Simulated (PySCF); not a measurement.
Y(III) with different ligands

Computed with PySCF 2.14.0, PBE0, def2-SVP on the ligands, density fitting, scalar-relativistic core potentials, no spin-orbit coupling, vacuum. The metal has def2-SVP with ECP28. Each complex is relaxed within the symmetry of a template of the same shape. Distances are means of the shortest metal–ligand contacts, charges and spins Mulliken's; removal energies are rigid, with the ligand's formal charge and no counterpoise, so too large; for an anion taken off a cation in vacuum most of it is the attraction of opposite charges, and multiply charged cations can part far more cheaply with an electron moved from ligand to metal. Ligands: NCS thiocyanate bound by N.

| complex | point group | M–first ligand (Å) | charge on M (e) | HOMO–LUMO gap (eV) | removal of one first-named ligand (eV) | strongest infrared band, degenerate modes summed (cm⁻¹) | unstable modes (below −25 cm⁻¹) |
| --- | --- | --- | --- | --- | --- | --- | --- |
| [Y(SH)2]+ | C2, nearly C2v | 2.446 | 1.01 | 4.73 | 14.64 | 408 | 0 |
| [Y(OCH3)2]+ | Cs | 1.941 | 1.32 | 5.38 | 16.49 | – | 2 (soft) |

Order these by the energy to remove one first-named ligand, lowest first.
A. [YF2]+
B. [Y(CH3)2]+
C. [Y(BH4)2]+
D. [Y(NCS)2]+
E. [YI2]+

E (12.83), D (13.16), C (14.04), B (15.86), A (17.94).

What else do they give?


```tsv
complex	point group	M–first ligand (Å)	charge on M (e)	HOMO–LUMO gap (eV)	removal of one first-named ligand (eV)	strongest infrared band, degenerate modes summed (cm⁻¹)	unstable modes (below −25 cm⁻¹)
[YI2]+	C2v	2.699	1.03	4.29	12.83	269	0
[Y(BH4)2]+	C2	2.122	1.10	6.35	14.04	–	1 (soft)
[Y(CH3)2]+	C2	2.234	1.24	4.67	15.86	496	0
[Y(NCS)2]+	C2v	2.056	1.37	3.88	13.16	2003	0
[YF2]+	C2v	1.914	1.57	8.17	17.94	713	0
```

Members with unstable modes aren't minima as they stand: saddle points kept by symmetry or, where the modes are soft, flat surfaces and noise. Moved off a saddle point of the template and relaxed again: [Y(CH3)2]+, [Y(OCH3)2]+. One start shape was tried for each, so a minimum needn't be the lowest isomer.

Run times: 28 timed runs behind this (inputs of 3 to 11 atoms) took 0.3 s to 2.3 min of wall time each (median 12 s), on 2 threads of various Arm Neoverse and Intel Xeon processors. The hosts were shared with other jobs, which can slow a run.
